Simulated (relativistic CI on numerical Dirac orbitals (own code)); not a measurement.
# Slater and spin-orbit integrals, Cn⁷⁹⁺

Computed by Dirac-Coulomb-Breit CI, orbitals from a KLI potential per configuration, a model potential for QED, unscaled Slater integrals (own radial code, finite nucleus).

Slater integrals F^k, G^k are unscaled and averaged over j, outside the closed core [Ar] 3d10; ζ comes from projecting the Hamiltonian with its Breit term on Σ l·s of the shell.

- 4s²4p³: F^2(4p,4p) = 435040, ζ(4p) = 5.12e+06 cm⁻¹; <r>(4p) = 0.2256, <r^2>(4p) = 0.05824 (bohr units).
- 4s²4p²4d: F^2(4p,4p) = 435000, ζ(4p) = 5.124e+06, F^2(4p,4d) = 431260, G^1(4p,4d) = 522500, G^3(4p,4d) = 335460, ζ(4d) = 545980 cm⁻¹; <r>(4p) = 0.2256, <r^2>(4p) = 0.05825, <r>(4d) = 0.227, <r^2>(4d) = 0.05916 (bohr units).
- 4s4p⁴: F^2(4p,4p) = 435050, G^1(4s,4p) = 560060, ζ(4p) = 5.117e+06 cm⁻¹; <r>(4s) = 0.2106, <r^2>(4s) = 0.05028, <r>(4p) = 0.2256, <r^2>(4p) = 0.05823 (bohr units).

Averages of the first 10 configurations, taken without configuration mixing, which lowers the lowest level and can move excited configurations by several eV; other configurations of the list can lie among them:

```csv
Configuration,Parity,States,Average energy above the lowest level (eV)
4s²4p³,odd,20,952.5
4s²4p²4d,even,150,1677.4
4s4p⁴,even,30,1810.2
4s²4p4d²,odd,270,2408.1
4s²4p²4f,odd,210,2100.8
4p⁵,odd,6,2687.7
4s4p³4d,odd,400,2526.8
4s²4p4f²,odd,546,3251.7
4s4p³4f,even,560,2950.2
4s²4p4d4f,even,840,2827.2
```

Cost: the run behind this took 0.81 s of wall time on one thread (processor not recorded).
